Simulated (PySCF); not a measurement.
H$_{5}$InO$_{2}$, singlet, geometry from GFN2-xTB (such geometries of metal compounds can be far from the true shape) (all electrons, no relativity).

The PySCF input:
```python
from pyscf import gto, scf, mcscf, mrpt
import numpy

mol = gto.Mole()
mol.atom = '''
    In    0.367177   -0.215866   -0.154584
    H     0.918216   -1.537301    0.727341
    H     1.351252    0.825639   -1.046041
    O    -1.572834   -0.176382   -0.588489
    H    -1.935989   -0.729504   -1.274643
    O    -0.488803    1.289382    1.447256
    H    -1.336673    0.912205    1.162711
    H    -0.495357    2.202391    1.135126
'''
mol.basis = 'sto-3g'
mol.charge = 0
mol.spin = 0
mol.verbose = 4
mol.build()

mf = scf.RHF(mol)
mf.kernel()
mc = mcscf.CASCI(mf, 6, 6)
mc.fix_spin_(ss=0.0)
mc.kernel()
occ = numpy.linalg.eigvalsh(mc.fcisolver.make_rdm1(mc.ci, mc.ncas, mc.nelecas))[::-1]
ss = mc.fcisolver.spin_square(mc.ci, mc.ncas, mc.nelecas)[0]
print('natural occupations', occ.round(4), ' <S^2>', round(ss, 4))
e2 = mrpt.NEVPT(mc).kernel()
print('E(NEVPT2) = %.10f' % (mc.e_tot + e2))
```

Task: What is the computed SCF-reference Mulliken (on the basis functions themselves) charges in atom order (CASCI(6,6)+NEVPT2/STO-3G (PySCF))?

Result: In1 0.72, H2 -0.22, H3 -0.23, O4 -0.54, H5 0.12, O6 -0.36, H7 0.26, H8 0.24

Task: What SCF-reference dipole moment does CASCI(6,6)+NEVPT2/STO-3G give?

Result: 2.00 D

Task: What is the computed total energy (CASCI(6,6)+NEVPT2/STO-3G)?

Result: -5833.5677 Eh

Task: Give the natural occupations of the active orbitals at the level CASCI(6,6)+NEVPT2/STO-3G.

Result: 2.00, 1.99, 1.99, 0.01, 0.01, 0.00
